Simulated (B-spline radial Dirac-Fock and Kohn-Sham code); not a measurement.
# Electron momentum distribution of Pu⁺: Compton profiles

System: Pu⁺, [Rn] 5f6 7s1.

Input of the calculation (task.json; shells as n, l, electrons):

```json
{"items": [{
  "Z": 94,
  "q": 1,
  "cfg": [[1, 0, 2], [2, 0, 2], [2, 1, 6], [3, 0, 2], [3, 1, 6], [3, 2, 10], [4, 0, 2], [4, 1, 6], [4, 2, 10], [4, 3, 14], [5, 0, 2], [5, 1, 6], [5, 2, 10], [5, 3, 6], [6, 0, 2], [6, 1, 6], [7, 0, 1]],
  "A": 244,
  "rrms": 5.8948,
  "do": ["scatter"],
  "s": [0.0, 0.05, 0.1, 0.15, 0.2, 0.25, 0.3, 0.35, 0.4, 0.45, 0.5, 0.6, 0.7, 0.8, 0.9, 1.0, 1.1, 1.2, 1.4, 1.6, 1.8, 2.0, 2.5, 3.0, 3.5, 4.0, 5.0, 6.0],
  "pz": [0, 0.1, 0.14, 0.19, 0.27, 0.38, 0.52, 0.73, 1.0, 1.4, 2.0, 2.7, 3.8, 5.3, 7.4, 10.0, 14.0, 20.0, 28.0, 39.0, 54.0],
  "hv_scatter": [1000, 10000, 17479.3, 30000, 50000, 100000, 200000, 1000000]
}]}
```

Run with: `python xray_run.py task.json out`

The computed values come from a B-spline atomic structure program: the impulse approximation on configuration-average Dirac-Fock orbitals. pz is in atomic units of momentum; subshell profiles are per electron, for a selection of subshells; open shells are spread over both j values by their weights.

| pz | J total | J 4d3/2 | J 4f5/2 | J 6p3/2 | J 7s1/2 |
| --- | --- | --- | --- | --- | --- |
| 0 | 11.82 | 0.0569 | 0.0453 | 0.440 | 1.66 |
| 0.1 | 11.62 | 0.0569 | 0.0453 | 0.439 | 1.48 |
| 0.14 | 11.44 | 0.0569 | 0.0453 | 0.439 | 1.32 |
| 0.19 | 11.18 | 0.0569 | 0.0453 | 0.438 | 1.09 |
| 0.27 | 10.73 | 0.0569 | 0.0453 | 0.436 | 0.719 |
| 0.38 | 10.18 | 0.0569 | 0.0453 | 0.425 | 0.332 |
| 0.52 | 9.657 | 0.0569 | 0.0453 | 0.399 | 0.119 |
| 0.73 | 8.970 | 0.0569 | 0.0453 | 0.328 | 0.0789 |
| 1 | 7.983 | 0.0569 | 0.0453 | 0.213 | 0.0613 |
| 1.4 | 6.719 | 0.0569 | 0.0453 | 0.0818 | 0.0179 |
| 2 | 5.574 | 0.0568 | 0.0453 | 0.0217 | 0.00477 |
| 2.7 | 4.552 | 0.0565 | 0.0452 | 0.0186 | 0.00406 |
| 3.8 | 3.215 | 0.0546 | 0.0448 | 0.00897 | 0.00111 |
| 5.3 | 2.317 | 0.0478 | 0.0428 | 0.00202 | 0.000496 |
| 7.4 | 1.704 | 0.0315 | 0.0356 | 0.00159 | 0.000247 |
| 10 | 1.123 | 0.0133 | 0.0235 | 0.000481 | 6.26e-05 |
| 14 | 0.6303 | 0.00311 | 0.00970 | 0.000187 | 4.55e-05 |
| 20 | 0.3194 | 0.00223 | 0.00214 | 8.95e-05 | 7.65e-06 |
| 28 | 0.1524 | 0.00132 | 0.000296 | 1.53e-05 | 5.24e-06 |
| 39 | 0.06687 | 0.000355 | 2.60e-05 | 1.21e-05 | 1.71e-06 |
| 54 | 0.02765 | 5.64e-05 | 1.64e-06 | 5.78e-06 | < 1e-6 |

J(0) = 11.82. The 6p3/2 subshell gives the largest part, 15 %.

Mean momentum ⟨p⟩ by subshell (a.u.): 1s1/2 116, 2s1/2 41.2, 2p1/2 53.4, 2p3/2 42.4, 3s1/2 20.4, 3p1/2 24.2, 3p3/2 20.9, 3d3/2 25.1, 3d5/2 24.2, 4s1/2 10.9, 4p1/2 12.3, 4p3/2 10.9, 4d3/2 12.3, 4d5/2 11.9, 4f5/2 13.0, 4f7/2 12.8, 5s1/2 5.47, 5p1/2 5.88, 5p3/2 5.25, 5d3/2 5.32, 5d5/2 5.13, 5f5/2 3.82, 5f7/2 3.70, 6s1/2 2.27, 6p1/2 2.30, 6p3/2 1.93, 7s1/2 0.648.
